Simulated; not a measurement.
System: B2H6, charge 0, singlet. Diborane, with two bridging hydrogens.
B3LYP-D3(BJ)/def2-TZVP minimum from the program:
```xyz
8

B      0.8790     0.0024     0.0017
B     -0.8790    -0.0024    -0.0017
H     -0.0027     0.9741    -0.0040
H      1.4545     0.0082     1.0391
H      1.4585    -0.0002    -1.0335
H      0.0027    -0.9741     0.0040
H     -1.4585     0.0002     1.0335
H     -1.4545    -0.0082    -1.0391
```

Total energies in hartree. UHF or UKS for unpaired electrons; spin-orbit terms are left out. Cores are frozen in correlated methods. No relativity. Where a partner has so few electrons that a lower coupled-cluster level is exact, that level stands in.

| species | HF/cc-pVTZ | CCSD(T)/cc-pVTZ | HF/cc-pVQZ | CCSD(T)/cc-pVQZ | CCSDT(Q)/cc-pVTZ |
|---|---|---|---|---|---|
| 1: B2H6 (diborane) | -52.83499 | -53.14323 | -52.83901 | -53.15908 | -53.14437 |
| 2: B (doublet) | -24.53207 | -24.59810 | -24.53297 | -24.60084 | -24.59852 |
| 3: H (doublet) | -0.49981 | -0.49981 | -0.49995 | -0.49995 | -0.49981 |

**Question.** Work out the atomisation energy (electronic, to ground-state atoms) in kJ/mol: take Hartree-Fock from cc-pVQZ, extrapolate the CCSD(T) correlation energy as X^-3 (X = 3, 4), and add CCSDT(Q) - CCSD(T) in cc-pVTZ. 1 hartree = 2625.5 kJ/mol.

**Answer.** 
Species 1: correlation (64·(-0.32007) - 27·(-0.30824))/37 = -0.32870; step -0.00114; E1 = -52.83901 + (-0.32870) + (-0.00114) = -53.16885
Species 2: correlation (64·(-0.06787) - 27·(-0.06603))/37 = -0.06921; step -0.00042; E2 = -24.53297 + (-0.06921) + (-0.00042) = -24.60260
Species 3: correlation (64·(0.00000) - 27·(0.00000))/37 = 0.00000; step +0.00000; E3 = -0.49995 + (0.00000) + (+0.00000) = -0.49995
-1·E1 +2·E2 +6·E3 = 0.96395 hartree = 2530.9 kJ/mol.
